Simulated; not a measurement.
Computed with an electronic-structure code on PBE0-D4/def2-TZVP structures; ΔE is electronic, products minus reactants. CCSD(T)/CBS is the MP2 limit (def2-TZVPP, def2-QZVPP) plus CCSD(T) − MP2 in def2-TZVPP, frozen cores. This one scheme is used for every species. One conformer a species, not always the lowest.

Reaction (formal exchange of groups at a B–B bond): `CBBN` + `BSC=C` → `BS/C=C/BC` + `BN`

```tsv
species	MP2/def2-TZVPP energy (Eh)
`CBBN`	-146.42934
`BSC=C`	-501.50158
`BS/C=C/BC`	-566.10082
`BN`	-81.85637
```

Q: Work out ΔE.

A: ΔE = (-566.10082) + (-81.85637) − (-146.42934) − (-501.50158) = -0.02627 Eh = -69.0 kJ/mol. CCSD(T)/CBS gives -59.8 kJ/mol.

Largest T1 diagnostic among the species: 0.014.

The D4 term adds −3.5 kJ/mol with B3LYP and −2.1 kJ/mol with PBE0; it sums over pairs of atoms, weighted by their polarisabilities, and B3LYP, whose exchange is more repulsive, gets the larger term.

B3LYP here is the variant with VWN-RPA as its local correlation; programs differ in this.

Wall-clock times of runs on species here: PBE0-D4/def2-TZVP vibrational analysis (3 runs), 9 s to 2.1 min each. They ran on 2 threads of AMD EPYC 7B13 or Arm Neoverse V2 (where recorded). Some shared hosts; development build.
